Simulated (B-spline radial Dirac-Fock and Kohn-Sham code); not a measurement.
**EELS cross sections of the Rf N2 edge**

System: neutral rutherfordium in the configuration [Rn] 5f14 6d2 7s2 (predicted ground configuration). Calculated with a radial finite-basis atomic code, using the first Born approximation with generalised oscillator strengths from a Dirac-Hartree-Slater potential (longitudinal and transverse terms; continuum final states only, so no white lines or fine structure). The edge is taken at 2034.3 eV (orbital energy of the model).

Edge shape dσ/dE in barn per eV:

```
E − edge (eV)  80 kV, 100 mrad  120 kV, 5 mrad  120 kV, 50 mrad
            1            0.287         0.00952            0.150
            3            0.279         0.00946            0.147
            6            0.274         0.00944            0.145
           10            0.276         0.00952            0.148
           15            0.283         0.00966            0.153
           20            0.288         0.00972            0.156
           30            0.294         0.00968            0.160
           40            0.296         0.00954            0.161
           50            0.297         0.00938            0.161
           65            0.300         0.00917            0.161
           80            0.308         0.00899            0.162
          100            0.328         0.00877            0.166
          125            0.351         0.00849            0.169
          150            0.360         0.00822            0.169
          200            0.355         0.00771            0.164
          250            0.341         0.00723            0.157
          300            0.326         0.00677            0.150
```

For the first setting the maximum lies 150 eV above the edge. The intensity 300 eV above the edge is 90 % of the maximum.
